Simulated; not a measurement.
Program: an electronic-structure code.

Input file:

```yaml
crystal:
  periodic: [false, false, false]
  atoms:
    - { symbol: B, position_ang: [-0.09525, 0.194015, 1.579663] }
    - { symbol: C, position_ang: [0.470069, -0.549004, 0.3293] }
    - { symbol: C, position_ang: [0.120887, -0.182922, -0.916865] }
    - { symbol: C, position_ang: [-0.251276, 0.215577, -2.076022] }
    - { symbol: S, position_ang: [-0.704381, 0.698535, -3.521842] }
    - { symbol: H, position_ang: [-0.870851, 1.10013, 1.425084] }
    - { symbol: H, position_ang: [0.248211, -0.142333, 2.68463] }
    - { symbol: H, position_ang: [1.174793, -1.391197, 0.440152] }
basis:
  gaussian: { orbitals: "6-31G*" }
hamiltonian:
  xc: pbe
  dispersion: d4
neb:
  order_check: false
  images: 5
  f_tol: 0.05
  max_iterations: 8
  final_atoms:
    - { symbol: B, position_ang: [-0.09525, 0.194015, 1.579663] }
    - { symbol: C, position_ang: [0.470069, -0.549004, 0.3293] }
    - { symbol: C, position_ang: [0.120887, -0.182922, -0.916865] }
    - { symbol: C, position_ang: [-0.251276, 0.215577, -2.076022] }
    - { symbol: S, position_ang: [-0.704381, 0.698535, -3.521842] }
    - { symbol: H, position_ang: [-0.870851, 1.10013, 1.425084] }
    - { symbol: H, position_ang: [0.248211, -0.142333, 2.68463] }
    - { symbol: H, position_ang: [1.174793, -1.391197, 0.440152] }
  initial_path: idpp
```

Command:

```bash
$ dft run input.yaml --threads 2 --pin off --max-ram 3072MiB --backend cpu --events-out ev --progress --plain --runs-dir out
```

**Question.** Does this input run?

**Answer.** The input was rejected before any iteration.

```
Error: invalid value for `neb.final_atoms`: is identical to crystal.atoms — the two endpoints must differ for a path to exist
```

Time and hardware: the PBE-D4/6-31G* path search behind this (8 atoms in its input) lasted 0.03 s of wall time on 2 threads of Intel Xeon Platinum 8375C (Ice Lake). The host was shared with other jobs. The program was a development build.
